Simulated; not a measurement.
Isolated molecules relaxed with PBE0-D4/def2-TZVP; ΔE leaves out vibrations. CBS: MP2 limit from def2 TZ/QZ plus the TZ coupled-cluster correction, frozen cores. Functionals use def2-TZVPP. B3LYP here is the variant with VWN-RPA as its local correlation; programs differ in this. Elements past krypton have def2 core potentials. For As, I outer-core shells are correlated without core-valence functions, which leaves a few kJ/mol of doubt a bond. Scalar relativity is left out up to krypton. One conformer a species, not always the lowest.

`C=C[SiH2][AsH2]` + HI → `C=C[SiH2]I` + `[AsH3]`  (cleavage of the Si–As bond)

`C=C[SiH2][AsH2]`:

Z-matrix (Å, degrees):
```
Si
C 1 1.857
As 1 2.369 2 113.9
H 1 1.488 2 108.8 3 -120.5
H 1 1.489 2 110.8 3 119.5
C 2 1.331 1 123.1 3 115.0
H 2 1.089 1 118.5 3 -63.5
H 3 1.523 1 91.9 2 48.7
H 3 1.523 1 92.2 2 -43.6
H 6 1.087 2 121.7 1 1.3
H 6 1.086 2 122.2 1 -178.8
```

HI:

Cartesian coordinates in Å:
```
I -0.559 0.579 0.001
H 0.559 -0.579 -0.001
```

`C=C[SiH2]I`:

Z-matrix (Å, degrees):
```
Si
C 1 1.849
I 1 2.450 2 110.0
H 1 1.483 2 112.2 3 117.9
H 1 1.483 2 109.6 3 -118.7
C 2 1.330 1 121.9 3 116.6
H 2 1.088 1 119.1 3 -63.3
H 6 1.086 2 122.1 1 179.7
H 6 1.086 2 121.8 1 -0.4
```

`[AsH3]`:

```xyz
4

As    0.596    0.075    0.207
H     0.163    0.311   -1.232
H    -0.166   -1.240    0.277
H    -0.593    0.854    0.748
```

```csv
level,ΔE (kJ/mol),difference from CCSD(T)/CBS
PBE-D4,-51.1,8.7
r2SCAN-D4,-56.3,3.5
B3LYP-D4,-55.7,4.1
ωB97M-V,-58.5,1.3
B2PLYP,-58.4,1.4
PBE,-52.2,7.6
r2SCAN,-56.8,3.0
MP2/def2-TZVPP,-60.1,-0.3
SCS-MP2/def2-TZVPP,-59.9,-0.1
CCSD/def2-TZVPP,-55.0,4.8
CCSD(T)/def2-TZVPP,-53.8,6.0
HF/def2-QZVPP,-69.8,-10.0
SCS-MP2/def2-QZVPP,-63.7,-3.9
HF/CBS(def2),-69.9,-10.1
MP2/CBS(def2),-66.1,-6.3
CCSD/CBS(def2),-61.0,-1.2
CCSD(T)/CBS,-59.8,0
```

Largest T1 diagnostic among the species: 0.012.

From PBE to PBE0 (25 % exact exchange), in def2-TZVPP and without D4, ΔE moves by −3.5 kJ/mol. In def2-TZVPP, CCSD(T) changes the Hartree–Fock value by +15.0 kJ/mol (the triples alone add +1.2 kJ/mol) and MP2 changes it by +8.7 kJ/mol.

CCSD(T)/CBS has its own doubt, a few kJ/mol and more with outer-core shells, so smaller differences from it don't rank the levels.

Wall-clock times of runs on species here (2 to 11 atoms): B97M-V/def2-TZVPP single point (3 runs), 0.9 to 9 s each on 2 to 4 threads; PBE0-D4/def2-TZVPP single point (4 runs), 0.35 to 3.6 s each on 2 to 4 threads; r2SCAN-D4/def2-TZVPP single point (4 runs), 0.65 to 5.5 s each on 2 to 4 threads; wB97M-V/def2-TZVPP single point (4 runs), 1.1 to 13 s each on 2 to 4 threads; MP2/def2-QZVPP single point (2 runs), 17 to 27 s each on 4 threads; CCSD(T)/def2-QZVPP single point (2 runs), 2.6 s to 2.5 min each on 2 threads. The processor was Arm Neoverse V1 (where recorded). Some hosts were shared, and the program was a development build.
